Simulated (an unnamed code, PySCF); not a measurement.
System: SbCl, charge 0, multiplicity 3. 
Coordinates optimised at B3LYP-D3(BJ)/def2-TZVP (unnamed code):
```xyz
2

Sb     0.0000     0.0000    -0.5910
Cl     0.0000     0.0000     1.7731
```
Charge 0, spin multiplicity 3.

Dipole moments at this geometry, in debye (magnitudes).

```
level               program  dipole (D)
------------------  -------  ----------
HF/def2-TZVPD         PySCF        2.56
SVWN5/def2-TZVPD    unnamed        1.93
PBE/def2-TZVPD        PySCF        1.99
revPBE/def2-TZVPD   unnamed        2.01
M06-L/def2-TZVPD      PySCF        2.15
r2SCAN0/def2-TZVPD  unnamed        2.25
PW6B95/def2-TZVPD     PySCF           …
M06-2X/def2-TZVPD     PySCF        2.54
CCSD(T)/def2-SVPD   unnamed           …
```

Problem. Fill in the missing entries.

Solution. 
- PW6B95/def2-TZVPD, dipole (D): 2.26
- CCSD(T)/def2-SVPD, dipole (D): 2.33
